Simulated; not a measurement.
Results of a calculation; reference values are marked as such.
Spin polarisation of the 5f11 shell in the einsteinium ion Es2+. Start: [Rn] 5f(up 5.5, down 5.5); electrons of 5f are moved from spin down to spin up, other shells keep equal spins. Code: a radial shooting solver on a logarithmic mesh with Libxc functionals. Model: scalar-relativistic Kohn-Sham, BLYP, spin-polarised, spherical densities, point nucleus.

moment (Bohr magnetons)  E - E(0) (eV)  e(5f up) (eV)  e(5f down) (eV)  6p down minus up (eV)  6s down minus up (eV)
0                                0.000        -18.864          -18.864                  0.000                  0.000
0.75                            -0.078        -19.069          -18.650                  0.265                  0.382
1.5                             -0.314        -19.262          -18.426                  0.529                  0.765
2.25                            -0.705        -19.445          -18.192                  0.794                  1.146
3                               -1.253        -19.618          -17.949                  1.057                  1.527

At moment 3 the spin-polarisation energy is -1.253 eV and the 5f exchange splitting 1.669 eV, that is 0.556 eV per Bohr magneton; E = -I m^2/4 would give I = 0.557 eV.

Time and hardware: 5 timed runs behind this needed 0.39 s of wall time each, on one thread (processor not recorded).
